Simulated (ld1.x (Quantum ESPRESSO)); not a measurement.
Plane-wave convergence, TM potential for Tc (Z = 43)

ld1.x (Quantum ESPRESSO) 7.5 input, shortened:

```
&input
   title='Tc', zed=43., rel=1, dft='PBE', iswitch=3,
   config='[Kr] 4d5.5 5s1.5 5p0'
 /
 &inputp
   pseudotype=2, tm=.true., lloc=0,
   nlcc=.true., new_core_ps=.true., rcore=0.90
 /
3
5P  2  1   0.00   0.00  4.20  4.20  0.0
4D  3  2   5.50   0.00  1.80  1.80  0.0
5S  1  0   1.50   0.00  2.25  2.25  0.0
 &test
   configts(1)='4d5.5 5s1.5 5p0'
 /
```

The pseudo-atom Hamiltonian at the reference potential is diagonalised in spherical Bessel functions j_l(qr) that vanish at 20 bohr, with q² up to the cutoff. All-electron valence levels (Ry): 5p -0.0868, 4d -0.4058, 5s -0.3377.

Question: How do the lowest levels (Ry) of each channel move with the cutoff, and are there ghosts?

Answer:

```
cutoff (Ry)     p #1    p #2     d #1    d #2     s #1    s #2    f #1  Σ f·Δε (mRy)
          8  -0.0868  0.0493   0.0440  0.1121  -0.3304  0.0059  0.1074        2485.0
         15  -0.0868  0.0493  -0.0152  0.0693  -0.3366  0.0052  0.1074        2149.9
         25  -0.0868  0.0493  -0.3096  0.0569  -0.3372  0.0051  0.1074         529.7
         35  -0.0868  0.0493  -0.3931  0.0562  -0.3376  0.0050  0.1074          70.0
         50  -0.0868  0.0493  -0.4056  0.0561  -0.3377  0.0050  0.1074           1.1
         70  -0.0868  0.0493  -0.4057  0.0561  -0.3377  0.0050  0.1074           0.4
        400  -0.0868  0.0493  -0.4058  0.0561  -0.3377  0.0050  0.1074           0.0
```

Result: no extra level below or beside the all-electron valence levels (p, d, s, f tested); 10 mRy is reached at 45 Ry and 1 mRy at 55 Ry.

Its largest configuration-test error is -438 meV.

The run behind this took 1.5 s on one thread (processor not recorded).
